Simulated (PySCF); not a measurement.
Input of a run (PBE0-D3(BJ)/def2-SVP geometry optimisation, gas phase, def2 core potentials past Kr (PySCF 2.14.0)), started from GFN2-xTB:
```
{"job": {"xc": "PBE0", "basis": "def2-SVP", "d3": "d3bj", "grid": 1, "maxiter": 30, "shake": 0.03, "kind": "geom"}, "charge": 1, "multiplicity": 1}
Os     0.066980    -0.074290    -0.698650
C     -1.229070    -0.115440     1.201480
C     -0.527000     1.103910     1.227480
C      1.012860     0.789930     1.220870
C      1.017220    -0.664740     1.200820
C     -0.294140    -1.171590     1.228910
H     -2.246510    -0.193660     1.381520
H     -0.831570     2.114500     1.392790
H      1.718910     1.489760     1.470630
H      1.928550    -1.208210     1.430850
H     -0.560280    -2.234990     1.412320
C      1.621650     0.011980    -1.758530
O      2.491800     0.042160    -2.381310
C     -0.838570     1.394950    -1.757550
O     -1.285040     2.201640    -2.347280
C     -0.798420    -1.321150    -1.775200
O     -1.275920    -2.165340    -2.388910
```

Output (energies in Eh, forces in Eh/bohr):
```
step   0  E = -623.06277199  max force = 0.164124
step   1  E = -623.11050293  max force = 0.035326
step   2  E = -623.11652512  max force = 0.009594
step   3  E = -623.11876094  max force = 0.014827
step   4  E = -623.11921640  max force = 0.007763
step   5  E = -623.11936034  max force = 0.000828
step   6  E = -623.11940120  max force = 0.001879
step   7  E = -623.11943605  max force = 0.002066
step   8  E = -623.11945281  max force = 0.000731
step   9  E = -623.11946118  max force = 0.000468
step  10  E = -623.11946493  max force = 0.001341
step  11  E = -623.11946089  max force = 0.002079
step  12  E = -623.11946144  max force = 0.001681
step  13  E = -623.11947063  max force = 0.001200
step  14  E = -623.11947703  max force = 0.000755
step  15  E = -623.11948047  max force = 0.000466
step  16  E = -623.11948097  max force = 0.000160
optimisation converged
```

Question: Summarise the run.

Answer: The energy falls by 1.543 eV over 17 energy and gradient evaluations, the largest force component goes from 0.1641 to 1.6e-04 Eh/bohr, and the atoms move by 0.094 Å rms after alignment. The bond that changes most is C3–C4 (both ends carbon bonded to 2 C, Os and H), which shortens by 0.150 Å. Bonds longer at the end by more than 0.005 Å: 12 of 21; shorter: 8. Among the angles that change most is Os1–C4–H9, from 137.8° to 124.2°. Among the dihedrals that turn most is H9–C4–C5–C6, from 160° to 177°. The energy rose by more than 1e-6 Eh at step 11. The first step brought 84 % of the lowering.

Question: What are the final bond lengths?

Answer: Os1–C2 2.269 Å, Os1–C3 2.278 Å, Os1–C4 2.272 Å, Os1–C5 2.274 Å, Os1–C6 2.277 Å, Os1–C12 1.929 Å, Os1–C14 1.926 Å, Os1–C16 1.928 Å, C2–C3 1.431 Å, C2–C6 1.435 Å, C2–H7 1.089 Å, C3–C4 1.422 Å, C3–H8 1.091 Å, C4–C5 1.440 Å, C4–H9 1.090 Å, C5–C6 1.419 Å, C5–H10 1.090 Å, C6–H11 1.091 Å, C12–O13 1.134 Å, C14–O15 1.134 Å, C16–O17 1.134 Å. Numbering counts from 1 in the input's order; the species is [OsCp(CO)3]+, `[O+]#[C-]->[Os+2]1234(<-[C-]#[O+])(<-[C-]#[O+])<-[cH]5[cH]->1[cH]->2[cH-]->3[cH]->45`.

The run used 211 basis functions and 133 SCF cycles in all. On AMD EPYC 7R13, one thread, shared host, this took 8.6 min wall and 1.1 GiB of memory at its peak.

PBE0-D3(BJ)/def2-SVP frequencies: not computed here.
